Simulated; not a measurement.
PBE against PBE0 for Cl2H6Si3 (SMILES [SiH3][Si@H](Cl)[SiH2]Cl), multiplicity 1. Each level is taken at its own relaxed geometries (where no basis is named, def2-TZVP; DFT functionals carry a dispersion term only where D3 is named).

The structure compared is the lowest at PBE0 among those that both levels reach and that pass the checks made (modes over 15 cm⁻¹, clear bonding, no singlet with degenerate open orbitals and, where defined, T1 under 0.022 for singlets or 0.03 for open shells and <S²> within 0.1 of the pure value). Its geometry at PBE0:

```xyz
11

Si     2.0247    -0.2099     0.1659
Si    -0.0177     0.7642    -0.4476
Cl    -0.1980     2.5919     0.5069
Si    -1.8520    -0.5676     0.1516
Cl    -3.6030     0.3135    -0.4778
H      2.1832    -1.5036    -0.5522
H      2.0395    -0.4604     1.6307
H      3.1454     0.6966    -0.1947
H     -0.0532     1.0154    -1.9134
H     -1.7474    -1.9021    -0.4935
H     -1.9216    -0.7380     1.6240
```
Charge 0, spin multiplicity 1.

At PBE another end (Cl[SiH2][SiH2][SiH2]Cl; C1) lies 1.0 kcal/mol lower; it is left out because the other level gives no like end that passes the checks.

| quantity | PBE | PBE0 | PBE − PBE0 |
|---|---|---|---|
| mean Cl–Si bond (Å) | 2.080 | 2.064 | +0.016 |
| mean Si–H bond (Å) | 1.496 | 1.486 | +0.010 |
| mean Si–Si bond (Å) | 2.355 | 2.345 | +0.010 |
| highest mode (cm⁻¹) | 2178 | 2240 | -62 |
| harmonic zero-point energy (kcal/mol) | 33.07 | 34.20 | -1.13 |

The ab initio and DFT runs are restricted. Only some starts were tried; other isomers or loose complexes may lie lower. Modes are matched by rank, not by symmetry. 

PBE0 is itself an approximate functional, so these are differences between two approximations. Differences are taken before rounding.
Bonds are judged by distance (1.2 times the sum of covalent radii, 1.32 for bridging hydrogen, 1.5 where pieces are held stiffly; atoms across a flat four-ring of two O, N, S or halogen bridges, and doubly bridged s-block atoms, are not joined).
